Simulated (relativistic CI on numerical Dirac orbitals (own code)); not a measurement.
Radial Dirac CI calculation of Ho XVIII: levels, rates and radial parameters.

Command:

```sh
python run_levels.py task.json out
```

Input:

```
atom Ho  Z=67  charge=17  electrons=50
nucleus A=165  rms_radius_fm=5.2022
hamiltonian dirac-coulomb  breit=on  qed=on  c_scale=1
orbitals kli  potential=per-configuration
slater_scale 1
correlation none
mixing on
configurations
  [Kr] 4d10 4f4
  [Kr] 4d10 4f3 5s
  [Kr] 4d10 4f2 5s2
  [Kr] 4d10 4f2 5s 5p
  [Kr] 4d10 4f3 5p
  [Kr] 4d10 4f2 5p2
  [Kr] 4d10 4f2 5s 5d
  [Kr] 4d9 4f5
  [Kr] 4d10 4f3 5d
  [Kr] 4d10 4f2 5p 5d
  [Kr] 4d9 4f3 5s2
  [Kr] 4d10 4f2 5d2
  [Kr] 4d10 4f3 5f
  [Kr] 4d10 4f3 6s
  [Kr] 4d9 4f3 5s 5p
  [Ar] 3d10 4s2 4p5 4d10 4f5
  [Kr] 4d10 4f3 6p
  [Kr] 4d10 4f3 5g
  [Kr] 4d10 4f3 6d
  [Kr] 4d10 4f3 7s
end
```

Hardware: one thread of Neoverse-V2, on a shared host. Rates were computed among at most 500 levels.

(1) How large is the problem, and how long does it take?

Answers

(1) 12216 determinants at the lowest M give 12216 levels; 175 SCF iterations in all; about 31 s of CPU and 0.64 GiB at the peak.
